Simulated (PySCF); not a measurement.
HNP, SMILES [NH+]#P, charge +1. Heavy atoms are numbered as in [NH+:1]#[P:2]. Hydrogens are named by the atom that carries them.

Geometry optimised at ωB97X-D3(BJ)/def2-TZVPD. The isomer is the one that the SMILES or the coordinates give; other isomers of the formula were not compared.

The numbers are results of PySCF with PBE0/def2-TZVPD, not measurements.

Mulliken values depend strongly on the basis, most of all with diffuse functions as here. ESP charges are fitted to the potential on shells at 1.4 to 2.0 van der Waals radii. Atomic charges (e), one atom of each kind:

| atom | IAO | Mulliken | ESP fit | meta-Löwdin |
|---|---|---|---|---|
| N1 (NH) | -0.51 | -0.06 | -0.48 | -0.37 |
| P2 | 1.12 | 0.74 | 0.97 | 1.02 |
| H on N1 | 0.39 | 0.32 | 0.51 | 0.35 |
